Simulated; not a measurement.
Stepwise substitution at one centre (C OCH3-SiH3). Isolated molecules, 0 K electronic values unless said otherwise. One relaxed conformer stands for each flexible species; it need not be the lowest. Strings in code marks are SMILES.

Quantity: redistribution energy (mixed species minus the weighted end members), in eV.

A: 3 of 4 OCH3 replaced by SiH3: `COC([SiH3])([SiH3])[SiH3]` (C–O–C–Si torsion 64°)
B: 2 of 4 OCH3 replaced by SiH3: `COC([SiH3])([SiH3])OC` (C–O–C–Si torsion -170°, Si–C–O–C torsion -51°)
C: 1 of 4 OCH3 replaced by SiH3: `COC([SiH3])(OC)OC`

Q: Order them by redistribution energy (mixed species minus the weighted end members) (lowest first) at the level frozen-core MP2/cc-pVDZ // PBE0-D4/def2-SVP.

A: C (0.85 eV), A (1.18 eV), B (1.27 eV)
